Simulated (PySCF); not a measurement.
# A survey of $^{19}$F NMR shifts

Theory: geometry: GFN2-xTB, shieldings: GIAO PBE0/pcSseg-1, in PySCF 2.14 (relativity neglected, a single conformation, fast rotation and ring inversion assumed for equivalent nuclei, isolated molecule).

Shieldings were converted by a linear fit to measured shifts: $^{19}$F: δ = 146.13 − 0.903σ +14.6 on sp3 carbon (rms 6.0 ppm, 223 shifts, 7.0 ppm with the 5 outliers that the fit left out vs CFCl3, solution or neat liquid). A few per cent of atoms miss by over 2 rms, more outside the fitted compound classes.

**Question.** Give the $^{19}$F shifts of `C/N=C/[C@@H](C)[C@@H]1[C@H](F)[C@@H]1F`, `N#C/C(F)=C(/C#N)CF`, `FCC(F)(F)C(F)F`.

**Answer.** 
```csv
compound,environment,δ (ppm)
[CH3:1]/[N:2]=[CH:3]/[C@@H:4]([CH3:5])[C@@H:6]1[C@H:7]([F:8])[C@@H:9]1[F:10],F10: fluorine on an sp3 carbon,-238.5
[CH3:1]/[N:2]=[CH:3]/[C@@H:4]([CH3:5])[C@@H:6]1[C@H:7]([F:8])[C@@H:9]1[F:10],F8: fluorine on an sp3 carbon,-243.1
[N:1]#[C:2]/[C:3]([F:4])=[C:5](/[C:6]#[N:7])[CH2:8][F:9],F4: vinylic fluorine,-91.4
[N:1]#[C:2]/[C:3]([F:4])=[C:5](/[C:6]#[N:7])[CH2:8][F:9],F9: fluorine on an sp3 carbon,-226.7
[F:1][CH2:2][C:3]([F:4])([F:5])[CH:6]([F:7])[F:8],F4/5: fluorine of a CF2 group (×2),-127.3
[F:1][CH2:2][C:3]([F:4])([F:5])[CH:6]([F:7])[F:8],F7/8: fluorine of a CF2 group (×2),-140.7
[F:1][CH2:2][C:3]([F:4])([F:5])[CH:6]([F:7])[F:8],F1: fluorine on an sp3 carbon,-243.6
```

**Question.** Order these by $^{19}$F shift, lowest first.
A. CC(C)[P@@](C)(=O)C(F)(F)F
B. CCC[SiH2][SiH2]CF
C. CC#C[C@](F)(CC)[SiH2]O
D. CCC1=C(F)[Si@H](OC)C1

**Answer.** B (-257.7 ppm, fluorine on an sp3 carbon), C (-189.3 ppm, fluorine on an sp3 carbon), D (-100.4 ppm, vinylic fluorine), A (-75.3 ppm, fluorine of a CF3 group).

Run times: 7 timed runs behind this (PBE0/pcSseg-1 NMR shielding; inputs of 11 to 21 atoms) needed 20 to 82 s of wall time each (median 71 s), on one thread of various Arm Neoverse and Intel Xeon processors (where recorded). Some hosts were shared with other jobs.
